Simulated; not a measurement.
## Nudged elastic band run: CH$_{5}$FGeOSi

Input file:

```yaml
crystal:
  periodic: [false, false, false]
  atoms:
    - { symbol: F, position_ang: [-1.928479, 0.915113, -0.500792] }
    - { symbol: C, position_ang: [-0.863359, 0.825125, 0.355722] }
    - { symbol: O, position_ang: [-0.882196, -0.403259, 1.011493] }
    - { symbol: Si, position_ang: [0.269638, -1.433777, 0.277712] }
    - { symbol: Ge, position_ang: [0.858274, 0.645474, -0.706151] }
    - { symbol: H, position_ang: [-0.960818, 1.641953, 1.090808] }
    - { symbol: H, position_ang: [1.134079, -2.061887, 1.317111] }
    - { symbol: H, position_ang: [-0.354403, -2.51309, -0.542177] }
    - { symbol: H, position_ang: [2.056496, 1.390569, -0.09177] }
    - { symbol: H, position_ang: [0.753868, 0.942478, -2.208956] }
basis:
  gaussian: { orbitals: def2-SVP }
hamiltonian:
  xc: pbe0
neb:
  order_check: false
  images: 5
  f_tol: 0.5
  max_iterations: 60
  final_atoms:
    - { symbol: F, position_ang: [-1.82287045, 1.81278543, -1.24443695] }
    - { symbol: C, position_ang: [-1.07253245, 1.44136084, -0.25528642] }
    - { symbol: O, position_ang: [-0.55444928, -0.63403492, 1.82779621] }
    - { symbol: Si, position_ang: [0.23947158, -1.29600576, 0.52413488] }
    - { symbol: Ge, position_ang: [0.68281191, 0.65482675, -0.81633111] }
    - { symbol: H, position_ang: [-1.02922491, 0.18589502, 1.60178852] }
    - { symbol: H, position_ang: [1.47554887, -1.98769036, 0.98627132] }
    - { symbol: H, position_ang: [-0.59003022, -2.26833661, -0.25364873] }
    - { symbol: H, position_ang: [1.72559866, 1.49466011, -0.05264646] }
    - { symbol: H, position_ang: [1.02877629, 0.5452385, -2.31464126] }
  initial_path:
    images:
      - { positions_ang: [[-1.928479, 0.915113, -0.500792], [-0.863359, 0.825125, 0.355722], [-0.882196, -0.403259, 1.011493], [0.269638, -1.433777, 0.277712], [0.858274, 0.645474, -0.706151], [-0.960818, 1.641953, 1.090808], [1.134079, -2.061887, 1.317111], [-0.354403, -2.51309, -0.542177], [2.056496, 1.390569, -0.09177], [0.753868, 0.942478, -2.208956]] }
      - { positions_ang: [[-1.86065857, 1.04032223, -0.50753962], [-0.82231711, 0.86291006, 0.3345011], [-0.9531197, -0.36480364, 0.975928], [0.27618954, -1.37466712, 0.28397922], [0.86594461, 0.62229768, -0.73339063], [-1.04735394, 1.37643396, 1.21523392], [1.14598223, -1.93131225, 1.33494618], [-0.31935583, -2.43812116, -0.56645292], [2.09137794, 1.34315309, -0.10393704], [0.70641083, 0.81248613, -2.2302682]] }
      - { positions_ang: [[-1.79283813, 1.16553147, -0.51428724], [-0.78127522, 0.90069513, 0.3132802], [-1.0240434, -0.32634829, 0.94036299], [0.28274108, -1.31555723, 0.29024644], [0.87361523, 0.59912137, -0.76063026], [-1.13388988, 1.11091492, 1.33965983], [1.15788545, -1.8007375, 1.35278136], [-0.28430867, -2.36315232, -0.59072883], [2.12625988, 1.29573719, -0.11610408], [0.65895366, 0.68249426, -2.25158039]] }
      - { positions_ang: [[-1.7250177, 1.2907407, -0.52103487], [-0.74023333, 0.93848019, 0.2920593], [-1.0949671, -0.28789293, 0.90479799], [0.28929262, -1.25644735, 0.29651366], [0.88128584, 0.57594505, -0.78786989], [-1.22042582, 0.84539588, 1.46408575], [1.16978868, -1.67016274, 1.37061653], [-0.2492615, -2.28818348, -0.61500475], [2.16114182, 1.24832128, -0.12827113], [0.6114965, 0.5525024, -2.27289259]] }
      - { positions_ang: [[-1.75763528, 1.46475561, -0.76216889], [-0.8509997, 1.10610708, 0.10961073], [-0.91479449, -0.4032736, 1.21246406], [0.2726856, -1.26963349, 0.3723874], [0.81512786, 0.60223895, -0.79735697], [-1.15669219, 0.62556226, 1.50998667], [1.27170874, -1.77600528, 1.24250146], [-0.36285107, -2.28156786, -0.49455274], [2.01596077, 1.33043422, -0.10306291], [0.75058976, 0.5500811, -2.28680881]] }
      - { positions_ang: [[-1.79025286, 1.63877052, -1.00330292], [-0.96176608, 1.27373396, -0.07283785], [-0.73462189, -0.51865426, 1.52013014], [0.25607859, -1.28281963, 0.44826114], [0.74896989, 0.62853285, -0.80684404], [-1.09295855, 0.40572864, 1.5558876], [1.37362881, -1.88184782, 1.11438639], [-0.47644065, -2.27495224, -0.37410074], [1.87077971, 1.41254717, -0.07785469], [0.88968302, 0.5476598, -2.30072504]] }
      - { positions_ang: [[-1.82287045, 1.81278543, -1.24443695], [-1.07253245, 1.44136084, -0.25528642], [-0.55444928, -0.63403492, 1.82779621], [0.23947158, -1.29600576, 0.52413488], [0.68281191, 0.65482675, -0.81633111], [-1.02922491, 0.18589502, 1.60178852], [1.47554887, -1.98769036, 0.98627132], [-0.59003022, -2.26833661, -0.25364873], [1.72559866, 1.49466011, -0.05264646], [1.02877629, 0.5452385, -2.31464126]] }
```

Run as:

```bash
$ dft run input.yaml --threads 2 --pin off --max-ram 3072MiB --backend cpu --events-out ev --progress --plain --runs-dir out
```

Output, in part (warnings, iteration lines, the closing report on the highest movable image, with atoms numbered from 0):

```
NEB end point (image 0): max|allowed force component| = 1.264e-2 eV/Å (the criterion of neb.relax_end_points is 1.000e-1)
NEB end point (image 6): max|allowed force component| = 1.289e-2 eV/Å (the criterion of neb.relax_end_points is 1.000e-1)
NEB iter   1: max|band force component| = 7.094e0 eV/Å  barrier→ = 4.4936 eV  barrier← = 1.5647 eV  Δτ_max = 0.1996 Å  (197 SCF iters)
NEB iter   2: max|band force component| = 4.767e0 eV/Å  barrier→ = 3.6036 eV  barrier← = 0.6747 eV  Δτ_max = 0.2000 Å  (167 SCF iters)
NEB iter   3: max|band force component| = 3.326e0 eV/Å  barrier→ = 3.4357 eV  barrier← = 0.5068 eV  Δτ_max = 0.2000 Å  (159 SCF iters)
NEB iter   4: max|band force component| = 4.961e0 eV/Å  barrier→ = 3.8134 eV  barrier← = 0.8845 eV  Δτ_max = 0.1003 Å  (168 SCF iters)
NEB iter   5: max|band force component| = 1.654e0 eV/Å  barrier→ = 3.3081 eV  barrier← = 0.3792 eV  Δτ_max = 0.1983 Å  (159 SCF iters)
NEB iter   6: max|band force component| = 2.709e0 eV/Å  barrier→ = 3.4890 eV  barrier← = 0.5601 eV  Δτ_max = 0.0988 Å  (168 SCF iters)
NEB iter   7: max|band force component| = 5.354e-1 eV/Å  barrier→ = 3.2856 eV  barrier← = 0.3567 eV  Δτ_max = 0.0586 Å  (160 SCF iters)
NEB iter   8: max|band force component| = 3.221e-1 eV/Å  barrier→ = 3.2689 eV  barrier← = 0.3400 eV  CI = image 3  Δτ_max = 0.0000 Å  (304 SCF iters)
Total energy: -70244.20722567 eV, -2581.4270023096 hartree
Atom 0 at    -1.833105     1.503722    -0.704658 Å, force     0.135526    -0.090234     0.268722 eV/Å
Atom 1 at    -0.835984     1.265158     0.087623 Å, force    -0.185748    -0.130208    -0.026026 eV/Å
Atom 2 at    -0.965203    -0.578662     1.362052 Å, force    -0.013800    -0.171185    -0.120483 eV/Å
Atom 3 at     0.185353    -1.357881     0.477584 Å, force    -0.041530    -0.011953     0.066379 eV/Å
Atom 4 at     0.864718     0.589027    -0.747286 Å, force     0.099625    -0.038893     0.113293 eV/Å
Atom 5 at    -1.047169     0.716397     1.178294 Å, force     0.057104     0.458100    -0.238009 eV/Å
Atom 6 at     1.282074    -1.994870     1.269511 Å, force     0.001111    -0.042157     0.003491 eV/Å
Atom 7 at    -0.363099    -2.361758    -0.483659 Å, force     0.029680    -0.040871    -0.033513 eV/Å
Atom 8 at     1.983778     1.467221    -0.159118 Å, force    -0.036271     0.030539    -0.046753 eV/Å
Atom 9 at     0.811736     0.700345    -2.277343 Å, force    -0.045697     0.036862     0.012899 eV/Å
Dipole moment:     0.279692     0.271638    -0.363048 e Å
```

It converged. The threshold of 0.5 eV/Å is loose, so the images may lie well off the minimum-energy path. Neighbouring images differ by up to 2.0 eV, so the band resolves the path poorly. The order of the stationary point at the top wasn't checked. The orbitals stay closed-shell, which can raise the energy where a bond breaks towards radicals; this wasn't checked here.

Final band (atoms are numbered from 1 in the order of the input):

| image | path coordinate (Å) | energy (kJ/mol) | C2–O3 (Å) | C2–H6 (Å) | O3–H6 (Å) |
| --- | --- | --- | --- | --- | --- |
| 0 | 0.00 | 0.0 | 1.39 | 1.10 | 2.05 |
| 1 | 0.53 | 31.1 | 1.45 | 1.08 | 1.90 |
| 2 | 1.07 | 219.9 | 1.88 | 1.08 | 1.66 |
| 3 | 1.60 | 315.4 | 2.25 | 1.24 | 1.31 |
| 4 | 2.13 | 292.1 | 2.56 | 1.76 | 1.00 |
| 5 | 2.66 | 284.1 | 2.85 | 2.08 | 0.98 |
| 6 | 3.19 | 282.6 | 2.99 | 2.24 | 0.97 |

Run time: 3.5 min on 2 threads of AMD EPYC 7B13 (Zen 3), with other jobs on the host, peak memory 0.32 GiB.
